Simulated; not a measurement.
The numbers below are computed, except where a source is named.
Polarisability of neutral krypton, [Kr], at imaginary frequency. Code: a radial shooting solver on a logarithmic mesh with Libxc functionals. Model: non-relativistic Kohn-Sham, LDA (Slater exchange, VWN5 correlation), spin-polarised, spherical densities, point nucleus. Response by self-consistent Sternheimer equations with the Hartree and adiabatic LDA kernel.

| w (hartree) | alpha1(iw) (bohr^3) | alpha2(iw) (bohr^5) |
|---|---|---|
| 0.00266 | 18.03 | 112.3 |
| 0.0143 | 18.02 | 112.2 |
| 0.0360 | 17.94 | 111.8 |
| 0.0697 | 17.70 | 110.6 |
| 0.118 | 17.12 | 107.5 |
| 0.186 | 15.98 | 101.5 |
| 0.280 | 14.10 | 91.18 |
| 0.413 | 11.50 | 76.36 |
| 0.605 | 8.504 | 58.39 |
| 0.892 | 5.605 | 39.90 |
| 1.35 | 3.248 | 23.73 |
| 2.12 | 1.643 | 11.85 |
| 3.59 | 0.7248 | 4.742 |
| 6.94 | 0.2691 | 1.396 |
| 17.5 | 0.06470 | 0.2393 |

Static values: alpha1 = 18.03 bohr^3 (2.672 angstrom^3; uncoupled 27.76), alpha2 = 112.3 bohr^5, alpha3 = 1525 bohr^7. C6 = 140.7, C8 = 4607, triple-dipole C9 = 1825 atomic units. One-pole (London) frequency 4 C6 / (3 alpha1^2) = 0.577 hartree, against 0.346 for minus the highest occupied eigenvalue. The dipole shielding factor is 1.000, as the force sum rule N/Z = 1.000 demands. Recommended static value: 16.78 bohr^3 (Schwerdtfeger and Nagle, 2023 table).

Run time: the calculation behind this took 3.7 s of wall time on one thread (processor not recorded).
